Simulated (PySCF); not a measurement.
Isomers C8H7N:

A. `InChI=1S/C8H7N/c1-7-4-5-8(7)3-2-6-9/h3-5H,1-2H2/b8-3-`
B. `InChI=1S/C8H7N/c1-2-3-4-5-6-7-8-9/h2-3,5-7H,1H2/b7-6+`
C. `C#C/C(C=C)=C(/C)C#N`
D. `N#CCc1ccccc1`
E. `c1(C)c(C#C)nccc1`

Spectrum 1. 1H NMR (500 MHz, computed): δ 7.75 (m, 2H), 7.68 (m, 1H), 7.62 (m, 2H), 3.44 (s, 2H). 13C{1H} NMR (computed): δ 138.2 (C), 135.3 (CH), 134.8 (CH), 133.9 (CH), 122.4 (C), 25.5 (CH2).

Spectrum 2. 1H NMR (500 MHz, computed): δ 6.77 (m, 1H), 6.49 (m, 1H), 6.02 (m, 1H), 3.31 (s, 1H), 2.18 (s, 3H). 13C{1H} NMR (computed): δ 141.1 (C), 136.7 (CH), 133.7 (CH2), 125.6 (C), 122.5 (C), 99.4 (CH), 82.7 (C), 18.6 (CH3).

Spectrum 3. 1H NMR (500 MHz, computed): δ 7.22 (m, 1H), 7.18 (m, 1H), 5.31 (t, 1H), 5.16 (m, 1H), 5.14 (m, 1H), 3.17 (d, 2H). 13C{1H} NMR (computed): δ 156.4 (CH), 155.6 (CH), 154.9 (C), 151.5 (C), 121.3 (C), 111.1 (CH), 104.3 (CH2), 17.9 (CH2).

Spectrum 4. 1H NMR (500 MHz, computed): δ 8.80 (d, 1H), 7.75 (d, 1H), 7.29 (m, 1H), 3.08 (s, 1H), 2.57 (s, 3H). 13C{1H} NMR (computed): δ 152.8 (CH), 147.1 (C), 143.9 (C), 141.7 (CH), 127.9 (CH), 91.9 (CH), 87.1 (C), 23.2 (CH3).

Spectrum 5. 1H NMR (500 MHz, computed): δ 7.05 (m, 1H), 6.47 (m, 1H), 6.42 (m, 1H), 6.40 (m, 1H), 5.69 (m, 1H), 5.54 (m, 1H), 5.34 (d, 1H). 13C{1H} NMR (computed): δ 233.7 (C), 156.3 (CH), 138.4 (CH), 126.9 (CH2), 123.3 (C), 104.3 (CH), 103.2 (CH), 100.9 (CH).

No solvent, non-relativistic Hamiltonian, one computed conformer, rapidly exchanging positions averaged. GIAO PBE0/pcSseg-1 shieldings; GFN2-xTB geometry; PySCF 2.14.

Referencing at the same level of theory: 1H (σref 31.72) and 13C (σref 186.93) against TMS. Where no couplings were computed, multiplicities follow the n + 1 count of equivalent neighbours, and m marks all less simple cases (inequivalent or close neighbours, rings, F or P nearby). Shifts are as computed. Against solution values, carbons near 30 ppm lie about +3 ppm off and those near 130 ppm about +5 ppm. Of 1211 compounds with measured shifts, 218 miss one by over three times the rms of a fit or turn the order of signals round; such compounds aren't used in these exercises.

**Question.** Which spectrum belongs to which compound?

**Answer.** 1–D, 2–C, 3–A, 4–E, 5–B.

- Spectrum 1 (D): 6 13C signals; δC 135.3 is an aromatic CH; δC 134.8 is an aromatic CH.
- Spectrum 2 (C): 8 13C signals; δC 141.1 is a fully substituted alkene carbon; δC 136.7 is an alkene CH.
- Spectrum 3 (A): 8 13C signals; δC 156.4 is an alkene CH; δC 155.6 is an alkene CH.
- Spectrum 4 (E): 8 13C signals; δC 152.8 is an aromatic CH next to a ring nitrogen; δC 127.9 is an aromatic CH.
- Spectrum 5 (B): 8 13C signals; δC 233.7 is a central carbon of an allene; δC 156.3 is an alkene CH.

Time and hardware: 5 timed runs behind this (PBE0/pcSseg-1 NMR shielding; inputs of 16 atoms) needed 25 to 83 s of wall time each (median 28 s), on one thread of various Arm Neoverse and Intel Xeon processors (where recorded). Some hosts were shared, so the times are rough.
